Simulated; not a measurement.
Values are calculated unless marked as measured or tabulated.
Question: The neptunium ion Np3+, configuration [Xe] 4f14 5d10 5f4 6s1 6p6 6f1 (not the ground configuration). Code: a radial shooting solver on a logarithmic mesh with Libxc functionals. Model: Dirac Kohn-Sham, LDA (Slater exchange, Perdew-Wang correlation), spin-unpolarised, spherical densities, point nucleus; open shells are shared between the two j in proportion to 2j + 1. Some entries of the table are withheld. Estimate them.

orbital      occ.  eigenvalue (eV)  <r> (bohr)
1s1/2           2        -118883.9     0.01343
2s1/2           2        -22321.32     0.05558
2p1/2           2              (1)     0.04495
2p3/2           4              (2)     0.05532
3s1/2           2        -5678.279      0.1448
3p1/2           2        -5319.883      0.1360
3p3/2           4        -4386.864      0.1546
3d3/2           4        -3821.941      0.1332
3d5/2           6        -3633.759      0.1387
4s1/2           2        -1479.594      0.3145
4p1/2           2        -1317.850      0.3127
4p3/2           4        -1072.992      0.3496
4d3/2           4        -816.1859      0.3458
4d5/2           6        -771.3236      0.3568
4f5/2           6        -433.2872      0.3449
4f7/2           8        -421.4834      0.3503
5s1/2           2        -355.9128      0.6528
5p1/2           2        -292.5015         (3)
5p3/2           4        -233.3363         (4)
5d3/2           4              (5)      0.8453
5d5/2           6              (6)      0.8731
6s1/2           1         -80.0933       1.416
6p1/2           2              (7)       1.561
6p3/2           4              (8)       1.764
5f5/2     1.71429         -35.0311       1.281
5f7/2     2.28571         -33.9544       1.309
6f5/2    0.428571         -11.5260       4.518
6f7/2    0.571429         -11.4441       4.560

Answer: 
(1) 2p1/2 eigenvalue (eV): -21532.06
(2) 2p3/2 eigenvalue (eV): -17494.03
(3) 5p1/2 <r> (bohr): 0.6782
(4) 5p3/2 <r> (bohr): 0.7578
(5) 5d3/2 eigenvalue (eV): -140.6711
(6) 5d5/2 eigenvalue (eV): -131.8638
(7) 6p1/2 eigenvalue (eV): -61.0575
(8) 6p3/2 eigenvalue (eV): -50.4578

The run behind this took 0.22 s (wall time) on one thread (processor not recorded).
